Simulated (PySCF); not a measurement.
## Working with the constants of AtC⁻

UHF-SCS-MP2 constants of AtC⁻, ³Σ⁻ (triplet), unpaired electrons π ↑↑ (At aug-cc-pVDZ-PP with ECP60, C aug-cc-pVDZ; scalar-relativistic core potentials (PySCF 2.14); masses 209.9871 and 12.0000 u):

| Item | Value |
| --- | --- |
| ωe | 340.3 cm⁻¹ |
| ωexe | 3.53 cm⁻¹ |
| Be | 0.25448 cm⁻¹ |
| αe | 0.00314 cm⁻¹ |
| D (centrifugal) | 5.69e-07 cm⁻¹ |

(1) Give the vibrational terms G(v) and spacings up to v = 6.

Correlated steps freeze 5 core orbitals. Spin–orbit coupling is left out, which matters for elements this heavy, above all for dissociation energies. The state was picked by a PBE0 search and need not be the measured ground state.

## Answers

(1) G(v) = ωe(v+½) − ωexe(v+½)².

```
v  G(v) (cm⁻¹)  G(v) − G(v−1)  Bv (cm⁻¹)
0        169.3                    0.2529
1        502.5          333.2     0.2498
2        828.7          326.2     0.2466
3       1147.8          319.1     0.2435
4       1459.9          312.1     0.2403
5       1764.9          305.0     0.2372
6       2062.8          297.9     0.2341
```
